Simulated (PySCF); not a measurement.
Intended: CHF2, charge +1, singlet, at a GFN2-xTB geometry (a state made from the parent by changing its charge), M062X/6-31+G*, TDA run with PySCF.

The PySCF input:
```python
from pyscf import gto, scf, dft, tdscf

mol = gto.Mole()
mol.atom = '''
    F    -1.05892670   -0.21216398    0.00558736
    C     0.00489884    0.41835995    0.00415199
    F     1.05367012   -0.23674659   -0.01004255
    H     0.01791615    1.53003546    0.01518476
'''
mol.basis = 'sto-3g'
mol.charge = 1
mol.verbose = 4
mol.build()

mf = dft.RKS(mol)
mf.xc = 'm062x'
mf.kernel()
td = mf.TDA()
td.nstates = 5
td.kernel()
td.analyze()
```

What the program printed (banner, timings and long lists left out):

```
PySCF version 2.14.0

[INPUT] verbose = 4
[INPUT] num. atoms = 4
[INPUT] num. electrons = 24
[INPUT] charge = 1
[INPUT] spin (= nelec alpha-beta = 2S) = 0
[INPUT] symmetry False subgroup None
[INPUT] Mole.unit = angstrom
[INPUT] Symbol           X                Y                Z      unit          X                Y                Z       unit  Magmom
[...]
nuclear repulsion = 74.0085973297549
number of shells = 10
number of NR pGTOs = 48
number of NR cGTOs = 16
basis = sto-3g
ecp = {}

******** <class 'pyscf.dft.rks.RKS'> ********
method = RKS
initial guess = minao
damping factor = 0
level_shift factor = 0
DIIS = <class 'pyscf.scf.diis.CDIIS'>
diis_start_cycle = 1
diis_space = 8
diis_damp = 0
SCF conv_tol = 1e-09
SCF conv_tol_grad = None
SCF max_cycles = 50
direct_scf = True
direct_scf_tol = 1e-13
XC library pyscf.dft.libxc version 7.1.2
    S. Lehtola, C. Steigemann, M. J. T. Oliveira, and M. A. L. Marques,  SoftwareX 7, 1–5 (2018)
XC functionals = m062x
    Y. Zhao and D. G. Truhlar,  Theor. Chem. Acc. 120, 215 (2008)
    Y. Zhao and D. G. Truhlar,  Theor. Chem. Acc. 120, 215 (2008)
radial grids:
    Treutler-Ahlrichs [JCP 102, 346 (1995); DOI:10.1063/1.469408] (M4) radial grids

becke partition: Becke, JCP 88, 2547 (1988); DOI:10.1063/1.454033
pruning grids: <function nwchem_prune>
grids dens level: 3
symmetrized grids: False
atomic radii adjust function: <function treutler_atomic_radii_adjust>
small_rho_cutoff = 0
Set gradient conv threshold to 3.16228e-05
Initial guess from minao.
tot grids = 52456
init E= -235.586733566582
[...]
cycle= 1 E= -234.536946965408  delta_E= 1.05  |g|= 0.695  |ddm|= 2.52
[...]
cycle= 2 E= -234.56764139577  delta_E= -0.0307  |g|= 0.704  |ddm|= 1.59
[...]
cycle= 3 E= -234.701935583299  delta_E= -0.134  |g|= 0.0124  |ddm|= 0.727
[...]
cycle= 4 E= -234.702007472277  delta_E= -7.19e-05  |g|= 0.00327  |ddm|= 0.0244
[...]
cycle= 5 E= -234.702011475962  delta_E= -4e-06  |g|= 0.000157  |ddm|= 0.00602
[...]
cycle= 6 E= -234.702011489085  delta_E= -1.31e-08  |g|= 5.38e-05  |ddm|= 0.000381
[...]
cycle= 7 E= -234.702011489643  delta_E= -5.58e-10  |g|= 3.85e-05  |ddm|= 0.000114
[...]
cycle= 8 E= -234.702011490109  delta_E= -4.67e-10  |g|= 2.81e-06  |ddm|= 4.89e-05
[...]
Extra cycle  E= -234.702011490112  delta_E= -2.56e-12  |g|= 1.5e-06  |ddm|= 5.73e-06
converged SCF energy = -234.702011490112

******** <class 'pyscf.tdscf.rks.TDA'> for <class 'pyscf.dft.rks.RKS'> ********
nstates = 5 singlet
deg_eia_thresh = 1.000e-03
wfnsym = None
conv_tol = 1e-05
eigh lindep = 1e-12
eigh level_shift = 0
eigh max_cycle = 100

Excitation energies (eV)
[ 6.52604641  7.04457781 10.56513972 11.85266763 12.73560451]

** Singlet excitation energies and oscillator strengths **
Excited State   1:      6.52605 eV    189.98 nm  f=0.0030
      12 -> 13        0.70573
Excited State   2:      7.04458 eV    176.00 nm  f=0.0000
      10 -> 13        0.70683
Excited State   3:     10.56514 eV    117.35 nm  f=0.1578
       8 -> 14       -0.11888
      10 -> 14        0.13668
      10 -> 16       -0.12827
      11 -> 13        0.64728
      12 -> 15       -0.16018
Excited State   4:     11.85267 eV    104.60 nm  f=0.0000
       8 -> 13        0.70522
Excited State   5:     12.73560 eV     97.35 nm  f=0.0000
       7 -> 13       -0.70567

** Transition electric dipole moments (AU) **
state          X           Y           Z        Dip. S.      Osc.
  1        -0.0011      0.0014     -0.1365      0.0186      0.0030
  2        -0.0001      0.0000     -0.0000      0.0000      0.0000
  3        -0.7808      0.0091      0.0058      0.6098      0.1578
  4         0.0001      0.0000     -0.0000      0.0000      0.0000
  5        -0.0000      0.0000     -0.0036      0.0000      0.0000

** Transition velocity dipole moments (imaginary part, AU) **
state          X           Y           Z        Dip. S.      Osc.
  1        -0.0000      0.0000     -0.0026      0.0000      0.0000
  2         0.0000     -0.0000      0.0000      0.0000      0.0000
  3         0.1714     -0.0020     -0.0013      0.0294      0.0505
  4        -0.0000     -0.0000     -0.0000      0.0000      0.0000
  5         0.0004     -0.0006      0.0624      0.0039      0.0056

** Transition magnetic dipole moments (imaginary part, AU) **
state          X           Y           Z
  1         1.1969     -0.0138     -0.0089
  2        -0.0093     -0.8131     -0.0080
  3         0.0012     -0.0015      0.1722
  4         0.0172      1.4827      0.0147
  5         0.7064     -0.0079     -0.0053
```

**Question.** Why isn't this the intended calculation, and what should change?

**Answer.** A minimal basis was used for excited states. The run ends without an error and gives excitation energies of 6.53, 7.04, 10.57, 11.85, 12.74 eV, where the correct input gives 7.83, 8.48, 10.73, 12.81, 12.83 eV. Mend: 6-31+G*.
```diff
 '''
-mol.basis = 'sto-3g'
+mol.basis = '6-31+g*'
 mol.charge = 1
```
